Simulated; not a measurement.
`NC[SiH](N)N` → `NCN` + `N[SiH]`  (silylene formation by 1,1-elimination)

Program: an electronic-structure code. Geometries: PBE0-D4/def2-TZVP. ΔE: electronic, gas phase. CCSD(T)/CBS is the MP2 limit (def2-TZVPP, def2-QZVPP) plus CCSD(T) − MP2 in def2-TZVPP, frozen cores. This one scheme is used for every species. DFT in def2-TZVPP. One conformer a species, not always the lowest.

Problem. Is it downhill or uphill in electronic energy at CCSD(T)/CBS, and by how much? (An estimate is asked.)

Solution. The program gave: Uphill: ΔE = +2.73 eV.

Problem. What do these levels give: r2SCAN0-D4, PBE, revPBE, BLYP, r2SCAN, r2SCANh, CAM-B3LYP, LC-ωPBE, RPA@PBE/def2-TZVPP, MP2/def2-TZVPP, CCSD/def2-TZVPP, SCS-MP2/def2-QZVPP? (An estimate is asked.)

Solution. The program gave: r2SCAN0-D4 2.91, PBE 2.46, revPBE 2.28, BLYP 2.22, r2SCAN 2.81, r2SCANh 2.83, CAM-B3LYP 2.60, LC-ωPBE 2.83, RPA@PBE/def2-TZVPP 2.41, MP2/def2-TZVPP 2.85, CCSD/def2-TZVPP 2.62, SCS-MP2/def2-QZVPP 2.77 eV.

Largest T1 diagnostic among the species: 0.015.

The D4 term adds +0.20 eV with B3LYP and +0.11 eV with PBE0; it sums over pairs of atoms, weighted by their polarisabilities, and B3LYP, whose exchange is more repulsive, gets the larger term. Leaving LDA and LC-ωPBE aside and taking each functional with its dispersion term where it has one, the values, not all of them listed here, spread over 0.44 eV, from BLYP-D4 to r2SCAN0-D4. LDA lies +0.36 eV from PBE without D4.

B3LYP here is the variant with VWN-RPA as its local correlation; programs differ in this.

Wall times of runs on species here (5 to 14 atoms): BLYP-D4/def2-TZVPP single point (3 runs), 0.75 to 2.6 s each; r2SCAN0-D4/def2-TZVPP single point (3 runs), 1.4 to 6 s each; MP2/def2-QZVPP single point (2 runs), 14 to 32 s each; PBE0-D4/def2-TZVP vibrational analysis (3 runs), 22 s to 3.5 min each. They ran on 2 to 4 threads of AMD EPYC 7R13 or Arm Neoverse V1. The hosts were shared, and the program was a development build.
